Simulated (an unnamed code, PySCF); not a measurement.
Species: TeO, charge 0, multiplicity 3. 
Structure (B3LYP-D3(BJ)/def2-TZVP (unnamed code) minimum search):
SMILES: O=[Te]
```xyz
2

O      0.0000     0.0000    -1.5851
Te     0.0000     0.0000     0.2439
```
Charge 0, spin multiplicity 3.

Property: vertical singlet-triplet gap (E(singlet) - E(triplet); the singlet is one closed-shell determinant, which may describe it poorly; each state is the SCF solution reached for its spin; for the singlet the Hartree-Fock reference is unstable and T1 is 0.026; for the triplet the Hartree-Fock reference is unstable and T1 is 0.027), in kcal/mol. Conventions: valence correlation only, UHF/UKS for unpaired electrons, spin-orbit terms neglected. The frozen core is the preceding noble-gas configuration, with the filled d and f shells of earlier blocks. Elements after Kr use the def2 effective core potentials (scalar-relativistic). 

```
level                program  vertical singlet-triplet gap (kcal/mol)
-------------------  -------  ---------------------------------------
RI-HF/def2-TZVPPD    unnamed                                      ___
SVWN5/def2-TZVPD     unnamed                                     22.0
r2SCAN/def2-TZVPD    unnamed                                     28.8
B3LYP/def2-TZVPD     unnamed                                     23.6
PBE0/def2-TZVPD      unnamed                                     26.1
M06-2X/def2-TZVPD      PySCF                                      ___
wB97X-V/def2-TZVPD   unnamed                                     22.8
B2PLYP/def2-TZVPD    unnamed                                     21.6
RI-MP2/def2-TZVPPD   unnamed                                      ___
RI-MP2/def2-QZVPPD   unnamed                                     -3.8
CCSD/def2-SVPD       unnamed                                     22.0
CCSD/def2-TZVPPD     unnamed                                      ___
CCSD(T)/def2-SVPD    unnamed                                     19.7
CCSD(T)/def2-TZVPPD  unnamed                                     18.9
```

Question: What belongs in the gaps?

Answer: 
- RI-HF/def2-TZVPPD, vertical singlet-triplet gap (kcal/mol): 39.5
- M06-2X/def2-TZVPD, vertical singlet-triplet gap (kcal/mol): 27.0
- RI-MP2/def2-TZVPPD, vertical singlet-triplet gap (kcal/mol): -2.8
- CCSD/def2-TZVPPD, vertical singlet-triplet gap (kcal/mol): 21.5
